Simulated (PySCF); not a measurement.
C3H10Si3, SMILES [SiH2](C#C[SiH3])[SiH2]C. Atoms are numbered in the order given.

```xyz
16

C     -2.1984    -1.6611    -0.5050
Si    -2.4329    -0.1456     0.5865
Si    -0.9211     1.5266    -0.0708
C      0.7404     0.7376    -0.1127
C      1.8101     0.1397    -0.1259
Si     3.4173    -0.7425    -0.1469
H     -2.4276    -1.4246    -1.5551
H     -2.8553    -2.4838    -0.1843
H     -1.1547    -2.0064    -0.4510
H     -3.8313     0.3823     0.4888
H     -2.1627    -0.4757     2.0214
H     -1.2364     2.0386    -1.4403
H     -0.8915     2.6828     0.8753
H      4.0695    -0.6188     1.1888
H      4.3020    -0.1483    -1.1905
H      3.1884    -2.1844    -0.4546
```

The structure is a stationary point at PBE0-D3(BJ)/def2-SVP. This is a generated structure with no PubChem entry under its InChIKey; it may be hypothetical. The values are those of a single conformer.

Two levels are set side by side: PBE/pcSseg-1 (PySCF) and PBE0/pcSseg-1 (PySCF). GIAO shifts against TMS (²⁹Si), TMS (¹H), TMS (¹³C) at the same level; non-relativistic, no solvent, atoms listed together averaged. Differences are taken from unrounded values.

```json
[
 {"quantity": "δ(¹³C) of C1 (ppm)", "PBE": "-8.7"},
 {"quantity": "δ(²⁹Si) of Si2 (ppm)", "PBE": "-71.4"},
 {"quantity": "δ(²⁹Si) of Si3 (ppm)", "PBE": "-98.4"},
 {"quantity": "δ(¹³C) of C4 (ppm)", "PBE": "116.1"},
 {"quantity": "δ(¹³C) of C5 (ppm)", "PBE": "114.2"},
 {"quantity": "δ(²⁹Si) of Si6 (ppm)", "PBE": "-102.5"},
 {"quantity": "δ(¹H) of H12, H13 (ppm)", "PBE": "4.61"},
 {"quantity": "δ(¹H) of H14, H15, H16 (ppm)", "PBE": "4.58"}
]
```

These are the PBE values. What does PBE0 give? (An estimate is asked for; the answer gives what the named calculation found.)


```json
[
 {"quantity": "δ(¹³C) of C1 (ppm)", "PBE0": "-8.7", "PBE minus PBE0": "0.0"},
 {"quantity": "δ(²⁹Si) of Si2 (ppm)", "PBE0": "-69.2", "PBE minus PBE0": "-2.2"},
 {"quantity": "δ(²⁹Si) of Si3 (ppm)", "PBE0": "-93.5", "PBE minus PBE0": "-4.8"},
 {"quantity": "δ(¹³C) of C4 (ppm)", "PBE0": "118.8", "PBE minus PBE0": "-2.7"},
 {"quantity": "δ(¹³C) of C5 (ppm)", "PBE0": "117.2", "PBE minus PBE0": "-3.0"},
 {"quantity": "δ(²⁹Si) of Si6 (ppm)", "PBE0": "-96.2", "PBE minus PBE0": "-6.3"},
 {"quantity": "δ(¹H) of H12, H13 (ppm)", "PBE0": "4.50", "PBE minus PBE0": "0.11"},
 {"quantity": "δ(¹H) of H14, H15, H16 (ppm)", "PBE0": "4.48", "PBE minus PBE0": "0.09"}
]
```

Rough cost on one machine, each run with all the roots and properties that it gave: PBE0 against PBE within a factor of 2.
